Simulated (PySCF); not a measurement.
Magnetic shielding above rings: a mixed set.

NICS = −σ at a ghost point: NICS(0) at the centroid of the ring atoms, NICS(1) 1 Å to either side along the normal of their mean plane, zz for the tensor component along that normal. Level: GIAO PBE0/pcSseg-1 (PySCF, non-relativistic, gas phase) on the GFN2-xTB geometries, one conformer each. Atom numbers follow the mapped SMILES.

Question: Order these rings by mean NICS(1)zz, lowest (most negative) first (ppm).
A. ring C2–C3–C4–O5–C6–C7 in `[CH3:1][CH:2]1[CH2:3][CH2:4][O:5][CH2:6][CH2:7]1`
B. ring C4–O5–C6–C7–O8 in `[CH3:1][C:2](=[O:3])[CH:4]1[O:5][CH2:6][CH2:7][O:8]1`
C. ring C2–C3–C4–C5 in `[CH2:1]=[C:2]1[CH:3]=[CH:4]/[C:5]1=[CH:6]/[F:7]`
D. ring C2–C3–O4–C5–P7 in `[CH3:1][c:2]1[cH:3][o:4][c:5]([F:6])[p:7]1`

Answer: D (-20.9), B (-9.3), A (2.1), C (3.9).

| SMILES | ring | NICS(0) | NICS(1) | NICS(1)zz | HOMA | rms pucker (Å) | ring atoms with four or more neighbours |
| --- | --- | --- | --- | --- | --- | --- | --- |
| Cc1coc(F)p1 | 5-membered ring with O and P; formal bonds all aromatic | -11.4 | -9.5 | -20.9 | 0.42 | 0.00 | 0 |
| CC(=O)C1OCCO1 | 5-membered ring with 2 O; formal bonds all single | -11.0 | -3.7 | -9.3 | – | 0.15 | 3 |
| CC1CCOCC1 | 6-membered ring with O; formal bonds all single | -2.5 | -2.2 | 2.1 | – | 0.23 | 5 |
| C=C1C=C/C1=C/F | 4-membered carbocycle; formal bonds 1 double, 3 single | 3.8 | -2.0 | 3.9 | -0.73 | 0.00 | 0 |

NICS(0) gives the same order. The isotropic NICS(1) gives the same order. HOMA uses Krygowski's 1993 parameters; it is left out where a ring has a four-coordinate atom, a triple bond, no multiple bond or a kind of bond without parameters. NICS(1) and NICS(1)zz are means over the two faces.

Time and hardware: 4 timed runs behind this (PBE0/pcSseg-1 NMR shielding; inputs of 11 to 19 atoms) took 14 to 93 s of wall time each, on one thread of various Arm Neoverse and Intel Xeon processors (where recorded). Some machines were shared with other jobs.
